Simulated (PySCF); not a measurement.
Choosing a molecule for a target property.

Each SMILES stands for a single optimised conformer of the isolated species, non-relativistic unless stated; the electronic structure was computed with PySCF and density fitting.

Dipoles, sizes and rotational constants follow the conformer. The torsions of the flexible species, by atom-mapped SMILES:
- `[CH3:1][NH:2][CH:3]1[SiH2:4][CH2:5][SiH2:6]1`: C1–N2–C3–Si4 180°
- `[O:1]=[S:2](=[O:3])([OH:4])[C:5]1=[CH:6][CH:7]=[CH:8][CH2:9]1`: O1–S2–C5–C6 -144°, H–O4–S2–O1 135°
- `[CH2:1]=[C:2]([F:3])[C:4]([NH2:5])=[O:6]`: C1–C2–C4–N5 180°, H–N5–C4–C2 180°, H–N5–C4–C2 0°
- `[SiH3:1][SiH2:2][NH:3][CH:4]1[CH2:5][CH2:6]1`: Si1–Si2–N3–C4 -179°, Si2–N3–C4–C5 -176°
- `[CH3:1][C@H:2]([OH:3])[C:4]([F:5])([F:6])[F:7]`: C1–C2–C4–F5 -65°, H–O3–C2–C1 -177°
- `[F:1][C:2]([F:3])([F:4])/[CH:5]=[C:6]1[CH:7]=[C:8]/1[Cl:9]`: F1–C2–C5–C6 121°
- `[CH3:1][O:2][c:3]1[cH:4][cH:5][o:6][c:7](=[O:8])[cH:9]1`: C1–O2–C3–C4 180°

(1) Wanted: smallest rotational constant between 0.9 GHz and 2.1 GHz (GFN2-xTB) and dipole moment below 1 D (PBE0/def2-SVPD), at GFN2-xTB geometries. Which candidate meets both?
A. `O=S(=O)(O)C1=CC=CC1`
B. `FC([C@H](C)O)(F)F`
C. `[SiH3][SiH2]NC1CC1`
D. `CNC1[SiH2]C[SiH2]1`
E. `C=C(F)C(N)=O`

(2) Wanted: lowest singlet excitation between 4.7 eV and 4.9 eV (TDDFT PBE0/def2-SVPD) and lowest triplet excitation (Tamm–Dancoff) below 6 eV (TDA PBE0/def2-SVPD), at GFN2-xTB geometries. Which candidate meets both?
A. `N#Cc1ccc(=O)oc1`
B. `C[C@H](O)C(F)(F)F`
C. `CNC1[SiH2]C[SiH2]1`
D. `FC(F)(F)/C=C1C=C/1Cl`
E. `[SiH3][SiH2]NC1CC1`

(3) Wanted: HOMO–LUMO gap between 5.65 eV and 6.1 eV (PBE0/def2-SVPD) and static isotropic polarisability below 90 au (PBE0/def2-SVPD), at GFN2-xTB geometries. Which candidate meets both?
A. `O=S(=O)(O)C1=CC=CC1`
B. `[SiH2](NC1CC1)[SiH3]`
C. `FC(F)(F)/C=C1C=C/1Cl`
D. `C[C@@H](C(F)(F)F)O`
E. `CNC1[SiH2]C[SiH2]1`
F. `C=C(F)C(N)=O`

(4) Wanted: electronic spatial extent ⟨r²⟩ about the centre of nuclear charge between 800 bohr² and 1240 bohr² (PBE0/def2-SVPD) and HOMO energy below -7 eV (PBE0/def2-SVPD), at GFN2-xTB geometries. Which candidate meets both?
A. `C(#N)c1coc(cc1)=O`
B. `FC(F)(F)/C=C1C=C/1Cl`
C. `CNC1[SiH2]C[SiH2]1`
D. `COc1ccoc(=O)c1`
E. `O=S(=O)(O)C1=CC=CC1`
F. `C=C(F)C(N)=O`
G. `[SiH3][SiH2]NC1CC1`

Results:

(1) D. Computed values:
```
            species  smallest rotational constant  dipole moment
 [SiH3][SiH2]NC1CC1                     0.841 GHz         1.04 D
O=S(=O)(O)C1=CC=CC1                     0.932 GHz         4.50 D
 CNC1[SiH2]C[SiH2]1                     1.241 GHz         0.88 D
  FC([C@H](C)O)(F)F                     1.965 GHz         1.65 D
       C=C(F)C(N)=O                     2.175 GHz         2.32 D
```

(2) C. Computed values:
```csv
species,lowest singlet excitation,lowest triplet excitation (Tamm–Dancoff)
N#Cc1ccc(=O)oc1,4.44 eV,2.84 eV
FC(F)(F)/C=C1C=C/1Cl,4.65 eV,3.48 eV
CNC1[SiH2]C[SiH2]1,4.84 eV,4.66 eV
[SiH3][SiH2]NC1CC1,5.01 eV,4.79 eV
C[C@H](O)C(F)(F)F,7.69 eV,7.34 eV
```

(3) C. Computed values:
| species | HOMO–LUMO gap | static isotropic polarisability |
| --- | --- | --- |
| O=S(=O)(O)C1=CC=CC1 | 5.59 eV | 85.0 au |
| FC(F)(F)/C=C1C=C/1Cl | 5.70 eV | 74.7 au |
| CNC1[SiH2]C[SiH2]1 | 6.02 eV | 97.5 au |
| [SiH2](NC1CC1)[SiH3] | 6.25 eV | 100.0 au |
| C=C(F)C(N)=O | 6.60 eV | 49.8 au |
| C[C@@H](C(F)(F)F)O | 9.21 eV | 45.2 au |

(4) A. Computed values:
```csv
species,electronic spatial extent ⟨r²⟩ about the centre of nuclear charge,HOMO energy
C=C(F)C(N)=O,528 bohr²,-7.95 eV
CNC1[SiH2]C[SiH2]1,1027 bohr²,-6.26 eV
C(#N)c1coc(cc1)=O,1176 bohr²,-7.81 eV
COc1ccoc(=O)c1,1198 bohr²,-6.96 eV
O=S(=O)(O)C1=CC=CC1,1289 bohr²,-7.38 eV
[SiH3][SiH2]NC1CC1,1424 bohr²,-6.38 eV
FC(F)(F)/C=C1C=C/1Cl,1520 bohr²,-7.10 eV
```

Run times: 8 timed runs behind this (TDDFT PBE0/def2-SVPD; inputs of 10 to 17 atoms) needed 17 to 43 s of wall time each (median 32 s), on one thread of various AMD EPYC, Arm Neoverse and Intel Xeon processors. The hosts were shared with other jobs.
